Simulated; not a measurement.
A geometry optimisation was started from the structure below. CH4F2Si (intended: SMILES C[SiH](F)F), torsions set: H5-C1-Si2-F3 = 0 deg; pre-relaxed with B3LYP (VWN5)/def2-TZVP. The geometry shown is the pre-relaxed one.

```xyz
8

C     -0.9888     0.0179     0.1283
Si     0.8553     0.0219    -0.0705
F      1.4337    -1.4483     0.1692
F      1.2426     0.4266    -1.5671
H     -1.3465    -0.9778     0.3979
H     -1.3001     0.7120     0.9119
H     -1.4785     0.3164    -0.8008
H      1.5824     0.9311     0.8313
```
Charge 0, spin multiplicity 1.

Task: Where does a relaxation with frozen-core MP2/def2-TZVP, restricted take it?

Result: After 4 energy evaluations the energy has fallen by 0.03 kcal/mol and the intended bonds are there. The end point (Cs): first-order saddle, 151i cm⁻¹. The set torsions now read 1°. The lowest imaginary mode moves mainly H5, H7, H6. The symmetry of the start probably held the run here.
Displaced along the imaginary mode, the structure relaxes by a further 1.29 kcal/mol and now the bonds are those of the previous point (now against before: another conformation, F–Si–C–H torsions 59/61/179° against 1/119/121°). The end point (Cs): minimum. The set torsions now read -59°.

Final geometry:
```xyz
8

C     -0.9803     0.0204     0.1222
Si     0.8500     0.0284    -0.0826
F      1.4720    -1.2912     0.5591
F      1.2210     0.0118    -1.6325
H     -1.4204    -0.8593    -0.3502
H     -1.2483     0.0105     1.1802
H     -1.4214     0.9093    -0.3322
H      1.5263     1.1815     0.5255
```

Bonds are judged by distance (1.2 times the sum of covalent radii, 1.32 for bridging hydrogen, 1.5 where pieces are held stiffly; atoms across a flat four-ring of two O, N, S or halogen bridges, and doubly bridged s-block atoms, are not joined).
